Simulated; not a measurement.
Consider the substitution at a C–C bond: `C#CCC(=O)O` + `CBO` → `CBOC(=O)O` + `C#CC`.

Isolated molecules relaxed with PBE0-D4/def2-TZVP; ΔE leaves out vibrations. CCSD(T)/CBS is the MP2 limit (def2-TZVPP, def2-QZVPP) plus CCSD(T) − MP2 in def2-TZVPP, frozen cores. This one scheme is used for every species. Functionals use def2-TZVPP. B3LYP here is the variant with VWN-RPA as its local correlation; programs differ in this. One conformer a species, not always the lowest.

`C#CCC(=O)O`:

```xyz
10

C    -1.632   -0.839   -1.723
C    -0.712   -0.676   -0.973
C     0.408   -0.499   -0.074
C     0.334    0.755    0.769
O    -0.533    1.576    0.757
O     1.415    0.830    1.566
H    -2.454   -0.974   -2.385
H     0.498   -1.350    0.609
H     1.352   -0.467   -0.630
H     1.323    1.643    2.083
```

`CBO`:

Cartesian coordinates in Å:
```
C 0.142 -0.980 -0.179
B -0.164 0.474 0.292
O 0.151 1.517 -0.517
H 0.605 -1.028 -1.166
H -0.779 -1.574 -0.193
H 0.798 -1.480 0.542
H -0.676 0.703 1.360
H -0.077 2.369 -0.139
```

`CBOC(=O)O`:

Cartesian coordinates in Å:
```
C -1.032 1.245 -1.246
B -0.484 0.570 0.039
O 0.386 -0.491 -0.113
C 1.011 -1.059 0.932
O 1.226 -0.554 1.993
O 1.389 -2.285 0.573
H -0.660 0.806 -2.173
H -2.127 1.212 -1.247
H -0.780 2.312 -1.231
H -0.789 0.900 1.145
H 1.860 -2.657 1.328
```

`C#CC`:

Cartesian coordinates in Å:
```
C 1.372 1.002 0.063
C 0.404 0.295 0.019
C -0.766 -0.559 -0.035
H 2.231 1.628 0.102
H -1.027 -0.925 0.961
H -1.627 -0.016 -0.432
H -0.587 -1.425 -0.677
```

Task: Is it downhill or uphill in electronic energy at CCSD(T)/CBS, and by how much? (Best estimate.)

Result: Computed: Uphill: ΔE = +3.4 kJ/mol.

Task: What do these levels give: PBE0-D4, PBE, B3LYP, HF/def2-TZVPP, CCSD(T)/def2-TZVPP, MP2/def2-QZVPP? (An estimate is asked.)

Result: The calculation gave: PBE0-D4 -3.8, PBE -1.2, B3LYP -5.0, HF/def2-TZVPP -18.5, CCSD(T)/def2-TZVPP 1.3, MP2/def2-QZVPP 6.4 kJ/mol.

Largest T1 diagnostic among the species: 0.014.

From PBE to PBE0 (25 % exact exchange), in def2-TZVPP and without D4, ΔE moves by −3.5 kJ/mol. In def2-TZVPP, CCSD(T) changes the Hartree–Fock value by +19.8 kJ/mol (the triples alone add +1.7 kJ/mol) and MP2 changes it by +23.6 kJ/mol.

Wall times of runs on species here (7 to 11 atoms): PBE0-D4/def2-TZVPP single point (4 runs), 0.75 to 2.6 s each; PBE0-D4/def2-TZVP relaxation (4 runs), 4.9 to 35 s each; MP2/def2-QZVPP single point (3 runs), 9 to 21 s each; PBE0-D4/def2-TZVP vibrational analysis (3 runs), 21 s to 1.9 min each; CCSD(T)/def2-TZVPP single point (4 runs), 7 s to 3.3 min each. They ran on 2 to 4 threads of Arm Neoverse V1 (where recorded). Some hosts were shared with other jobs. The program was a development build.
